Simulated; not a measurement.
BH3 adduct: PBE0-D4/def2-SVP single points on relaxed structures, gas phase. Binding counts from free atoms in the multiplicity of their measured ground term, without zero-point energy. The structures are stationary points that may keep the symmetry of their start.

| species | atoms | state | geometry | HOMO (eV) | LUMO (eV) | gap (eV) | binding per atom (eV) | point group (within 0.1 Å) |
| --- | --- | --- | --- | --- | --- | --- | --- | --- |
| B(NHMe2)H3 (C2H10BN) | 14 | singlet | PBE0-D4/def2-SVP | -7.52 | 0.99 | 8.51 | 3.72 | Cs |
| B(phosphinine)H3 (C5H8BP) | 15 | singlet | PBE0-D4/def2-SVP | -7.36 | -1.84 | 5.52 | 4.44 | – |
| B(THF)H3 (C4H11BO) | 17 | singlet | PBE-D4/def2-SVP | -7.37 | 1.08 | 8.44 | 4.06 | – |

The gap (eV) runs from 5.52 (B(phosphinine)H3) to 8.51 (B(NHMe2)H3).

Cost: 9 of the runs behind this (inputs of 14 to 17 atoms) took 0.95 to 55 s of wall time each (median 8 s), on 2 to 4 threads of various AMD EPYC, Arm Neoverse and Intel Xeon processors. The hosts were shared, and the program was a development build.
